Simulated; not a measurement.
All-electron atom: the ruthenium ion Ru22+ in [Ar] 3d3 4p1 (not the ground configuration). Calculated with a radial shooting solver on a logarithmic mesh with Libxc functionals: Dirac Kohn-Sham, BLYP, spin-unpolarised, spherical densities, finite nucleus; open shells are shared between the two j in proportion to 2j + 1; Fermi nuclear charge, rms radius 4.4809 fm.

Unscreened Slater integrals over Kohn-Sham orbitals (cm^-1). Large and small components are both included. Empty in this configuration: 4s1/2.

F0(4p3/2,4p3/2): 255350
F2(4p3/2,4p3/2): 133200
F0(4p3/2,4p1/2): 257330
G2(4p3/2,4p1/2): 133900
F0(4p3/2,3d5/2): 323400
F2(4p3/2,3d5/2): 93676
G1(4p3/2,3d5/2): 30475
G3(4p3/2,3d5/2): 30820
F0(4p3/2,3d3/2): 323850
F2(4p3/2,3d3/2): 93213
G1(4p3/2,3d3/2): 30439
G3(4p3/2,3d3/2): 30664
F0(4p3/2,4s1/2): 257790
G1(4p3/2,4s1/2): 174400
F0(4p1/2,4p1/2): 259380
F0(4p1/2,3d5/2): 327570
G3(4p1/2,3d5/2): 31528
F0(4p1/2,3d3/2): 328030
G1(4p1/2,3d3/2): 31181
F0(4p1/2,4s1/2): 259840
G1(4p1/2,4s1/2): 175450
F0(3d5/2,3d5/2): 594730
F2(3d5/2,3d5/2): 303640
F4(3d5/2,3d5/2): 195480
F0(3d5/2,3d3/2): 596960
F2(3d5/2,3d3/2): 304390
G2(3d5/2,3d3/2): 302790
G4(3d5/2,3d3/2): 194910
F0(3d5/2,4s1/2): 327090
G2(3d5/2,4s1/2): 30807
F0(3d3/2,3d3/2): 599210
F2(3d3/2,3d3/2): 305170
F0(3d3/2,4s1/2): 327520
G2(3d3/2,4s1/2): 30687
F0(4s1/2,4s1/2): 260430

The run behind this took 0.13 s on one thread (processor not recorded).
